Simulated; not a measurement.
Species: AlH, net charge 0, triplet state. 
Structure (B3LYP-D3(BJ)/def2-TZVP minimum search):
```xyz
2

Al     0.0000     0.0000    -0.1147
H      0.0000     0.0000     1.4914
```
Charge 0, spin multiplicity 3.

Basis-set convergence of Hartree-Fock and CCSD correlation energies (hartree) with the program. Frozen core in correlated methods unless marked; unrestricted references for open shells; no spin-orbit coupling. Non-relativistic.

```
basis        functions       E(HF)  E(corr, CCSD)
-----------  ---------  ----------  -------------
def2-SVPD           32  -242.33168       -0.05023
def2-TZVPPD         65  -242.41513       -0.05631
def2-QZVPPD        109  -242.42204       -0.05829
```

Q: Extrapolate the correlation energy of the two largest sets (X = 3 and 4) as X^-3.

A: E(corr) = (64·(-0.05829) - 27·(-0.05631))/37 = -0.0597 Eh, an estimate of the basis-set limit. The largest set recovers 97.6 % of it.
